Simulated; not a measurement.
One start relaxed at several levels (unnamed code in def2-TZVP with def2 ECPs; correlated levels with the program's default frozen cores; r2SCANh unrestricted, CAM-B3LYP unrestricted, MP2 restricted, CCSD(T) restricted): Pd(CO), multiplicity 1.

```xyz
3

Pd     0.0306    -0.0085    -1.8235
C     -0.0310     0.0065     0.3186
O      0.0004     0.0020     1.5049
```
Charge 0, spin multiplicity 1.

MP2 started from a stationary point reached with r2SCANh/def2-TZVP with def2 ECPs; CCSD(T) started from a stationary point reached with r2SCANh/def2-TZVP with def2 ECPs. Bonds are judged by distance (1.2 times the sum of covalent radii, 1.32 for bridging hydrogen, 1.5 where pieces are held stiffly; atoms across a flat four-ring of two O, N, S or halogen bridges, and doubly bridged s-block atoms, are not joined).

```json
[
 {"level": "r2SCANh", "first stationary point": "minimum", "lowering from it (kcal/mol)": "0.0", "final structure": "same bonds", "point group": "C∞v", "C–O bonds (Å)": "1.141", "C–Pd bonds (Å)": "1.812", "lowest mode (cm⁻¹)": "292", "rough cost (core-s, shared machine)": "100"},
 {"level": "CAM-B3LYP", "first stationary point": "minimum", "lowering from it (kcal/mol)": "0.0", "final structure": "same bonds", "point group": "C∞v", "C–O bonds (Å)": "1.134", "C–Pd bonds (Å)": "1.855", "lowest mode (cm⁻¹)": "269", "rough cost (core-s, shared machine)": "60"},
 {"level": "MP2", "first stationary point": "minimum", "lowering from it (kcal/mol)": "0.0", "final structure": "same bonds", "point group": "C∞v", "C–O bonds (Å)": "1.156", "C–Pd bonds (Å)": "1.773", "lowest mode (cm⁻¹)": "332", "rough cost (core-s, shared machine)": "90 (from a pre-relaxed start)"},
 {"level": "CCSD(T)", "first stationary point": "not tested (no Hessian)", "lowering from it (kcal/mol)": "0.0", "final structure": "same bonds", "point group": "C∞v", "C–O bonds (Å)": "1.149", "C–Pd bonds (Å)": "1.815", "lowest mode (cm⁻¹)": "-", "rough cost (core-s, shared machine)": "2000 (from a pre-relaxed start)"}
]
```

Spin–orbit coupling is left out, which matters for heavy atoms.
r2SCANh, CAM-B3LYP, MP2: No other multiplicity that converged ends lower.
r2SCANh, CAM-B3LYP: At the end point <S²> = 0.00.
CCSD(T): Frozen orbitals beyond the core potentials: 2.
